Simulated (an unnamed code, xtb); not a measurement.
Final energies of tellurium hexafluoride (drawn as F[Te](F)(F)(F)(F)F), multiplicity 1 in kcal/mol relative to the start "every atom displaced at random, sigma 0.20 A", each level at its own relaxed geometry (xtb for GFN2-xTB, else the unnamed code in def2-TZVP with def2 ECPs; the unnamed code runs restricted). Saddle points were followed down their imaginary modes. A star marks a level that ends at another structure (bonds, symmetry or shape) than PBE0. An optimiser finds the nearest stationary point, so a lower structure may exist.

The structure taken as zero, at PBE0/def2-TZVP with def2 ECPs:

```xyz
7

F      1.0117    -1.4366    -0.5115
Te     0.0000     0.0000     0.0000
F      1.2771     1.1338    -0.6577
F     -1.2773    -1.1337     0.6575
F     -0.8332    -0.0065    -1.6294
F      0.8333     0.0064     1.6293
F     -1.0116     1.4366     0.5118
```
Charge 0, spin multiplicity 1.

Some of these ends are very flat (a mode under 20 cm⁻¹), so their symmetry is not resolved and earns no star.

| start | ends at PBE0 as | GFN2-xTB | PBE | PBE0 |
|---|---|---|---|---|
| every atom displaced at random, sigma 0.20 A | same bonds (Oh) | 0.0 | 0.0 | 0.0 |
| positions of Te2 and F5 exchanged | complex of F4Te + F2 (closest contact F···F 3.1 Å), FF.F[Te](F)(F)F (Cs) | 74.0* | 91.4 | [?] |

Question: Estimate the withheld PBE0 energies.

Answer: 
- positions of Te2 and F5 exchanged, PBE0: 101.1

* positions of Te2 and F5 exchanged, GFN2-xTB: complex of F4Te + F2 (closest contact F···F 2.6 Å), FF.F[Te](F)(F)F (Cs); against PBE0: F–Te 1.94 against 1.84/1.85/1.91 Å; sorted bond angles differing by up to 33°.

positions of Te2 and F5 exchanged at PBE0: Distances between the pieces and their soft modes are only loosely converged.
